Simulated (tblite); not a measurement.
Species: C7H15FSi.
Geometry (GFN2-xTB, Å), atoms numbered from 1 in this order:
```xyz
24
C7H15FSi angstrom
C      2.959    0.138   -0.563
C      1.957   -0.204    0.533
C      0.510    0.187    0.195
C     -0.347    0.148    1.466
C     -1.721    0.796    1.291
Si    -2.708   -0.021   -0.111
C     -1.364   -0.196   -1.467
F     -1.798   -1.064   -2.469
C     -0.058   -0.730   -0.890
H      2.907    1.197   -0.808
H      2.775   -0.432   -1.470
H      3.969   -0.086   -0.227
H      1.998   -1.274    0.747
H      2.256    0.323    1.442
H      0.515    1.216   -0.185
H      0.188    0.669    2.266
H     -0.468   -0.891    1.781
H     -1.584    1.859    1.082
H     -2.265    0.738    2.234
H     -3.171   -1.362    0.258
H     -3.811    0.818   -0.583
H     -1.176    0.753   -1.985
H      0.662   -0.839   -1.704
H     -0.235   -1.725   -0.474
```

Level: GFN2-xTB in tblite, geometry and Hessian alike; calculated harmonic values, unscaled, isolated species. The method is semi-empirical: single wavenumbers can be off by several per cent or more. Modes of hydrogen on silicon can be 10 to 20 % off. One conformer, not necessarily the lowest.

Harmonic wavenumbers (cm⁻¹): 56.4, 84.0, 120.8, 175.6, 201.8, 237.4, 245.3, 285.9, 348.7, 371.3, 414.6, 448.5, 479.6, 528.9, 555.7, 645.4, 672.6, 722.7, 768.7, 790.6, 811.2, 896.2, 904.8, 946.0, 998.9, 1018.3, 1024.4, 1068.2, 1072.3, 1097.4, 1104.7, 1130.1, 1151.0, 1193.8, 1216.3, 1247.7, 1269.8, 1284.8, 1287.4, 1300.6, 1323.4, 1349.4, 1363.5, 1366.5, 1418.9, 1479.6, 1486.6, 1496.3, 1502.5, 1504.8, 1511.3, 2254.3, 2260.2, 2892.7, 2914.8, 2946.6, 2963.3, 2965.8, 2967.0, 2974.0, 2980.6, 2983.5, 2993.8, 3030.2, 3034.6, 3045.3.

A = 1911, B = 931.5, C = 668.9 MHz; mass 146.093 u (most abundant isotopes); point group C1, symmetry number 1.

Q: Zero-point energy?

A: ½Σν̃ = 44594 cm⁻¹ = 127.50 kcal/mol.

Q: Give the ideal-gas entropy at 500 K and 1 bar in the rigid-rotor, harmonic-oscillator model (classical rotation).

A: Translation 43.44, rotation 31.52, vibration 54.26: S = 129.2 cal/(mol K).

Q: And Cp and H(500 K) − H(0)?

A: Cp = 67.83 cal/(mol K), of which vibrations give 59.88 (their classical limit is 66 R = 131.2); H(500 K) − H(0) = 18.68 kcal/mol without the zero-point energy, 14.71 from vibrations.

Q: What must be added to the electronic energy to get the Gibbs energy at 500 K and 1 bar?

A: ZPE + [H(500 K) − H(0)] − T·S = 127.50 + 18.68 − 64.61 = 81.57 kcal/mol.

Q: Blend soft modes into free rotors: weight 1/[1 + (100 cm⁻¹/ν̃)⁴] for the oscillator and the rest for a rotor with moment μB/(μ + B), μ = h/(8π²ν), B = 10⁻⁴⁴ kg m². What vibrational entropy results?

A: 51.52 cal/(mol K) in place of 54.26, which changes −T·S at 500 K by +1.37 kcal/mol.

Q: Which modes carry the vibrational entropy at 500 K?

A: 56.4 cm⁻¹: 5.60; 84.0 cm⁻¹: 4.81; 120.8 cm⁻¹: 4.10; 175.6 cm⁻¹: 3.36; 201.8 cm⁻¹: 3.10; 237.4 cm⁻¹: 2.78 cal/(mol K); the other 60 give 30.51 together.

Hindered rotation and anharmonicity are outside this model. Other conformers, if any are populated, would add a mixing term that is left out. The structure is chiral; the term R ln 2 for an equal mix with its mirror image is left out.

On an Arm Neoverse N1 with one thread, shared host with 64 logical CPUs at a one-minute load of 60, this took 2.0 s wall. This covers the Hessian and the dipole derivatives.
